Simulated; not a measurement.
Consider the formal exchange of groups at a C–O bond: `C=C(C)O` + `[CH3][AlH2]` → `C=[C](C)[AlH][CH3]` + H₂O.

Program: an electronic-structure code. Geometries: PBE0-D4/def2-TZVP. ΔE: electronic, gas phase. CCSD(T)/CBS is the MP2 limit (def2-TZVPP, def2-QZVPP) plus CCSD(T) − MP2 in def2-TZVPP, frozen cores. This one scheme is used for every species. Each species was taken in one conformer, which may not be the lowest.

```csv
level,ΔE (eV)
SCS-MP2/def2-TZVPP,-0.54
SCS-MP2/def2-QZVPP,-0.57
```

**Question.** What does CCSD(T)/CBS give? (An estimate is asked.)

**Answer.** Computed: -0.59 eV. The listed levels differ from it by 0.05, 0.02 eV.

Largest T1 diagnostic among the species: 0.012.

The D4 term adds −0.07 eV with B3LYP and −0.04 eV with PBE0; it sums over pairs of atoms, weighted by their polarisabilities, and B3LYP, whose exchange is more repulsive, gets the larger term. In def2-TZVPP, CCSD(T) changes the Hartree–Fock value by −0.19 eV (the triples alone add −0.02 eV) and MP2 changes it by −0.26 eV.

B3LYP here is the variant with VWN-RPA as its local correlation; programs differ in this.

CCSD(T)/CBS has its own doubt, a few kJ/mol and more with outer-core shells, so smaller differences from it don't rank the levels.

Wall-clock times of runs on species here (3 to 14 atoms): PBE0-D4/def2-TZVPP single point (4 runs), 0.2 to 2.6 s each on 2 to 4 threads; CCSD(T)/def2-QZVPP single point (2 runs), 1.4 s to 6.2 min each on 2 threads. They ran on Arm Neoverse V1 or Arm Neoverse V2 (where recorded). Some hosts were shared, so the times are rough. The program was a development build.
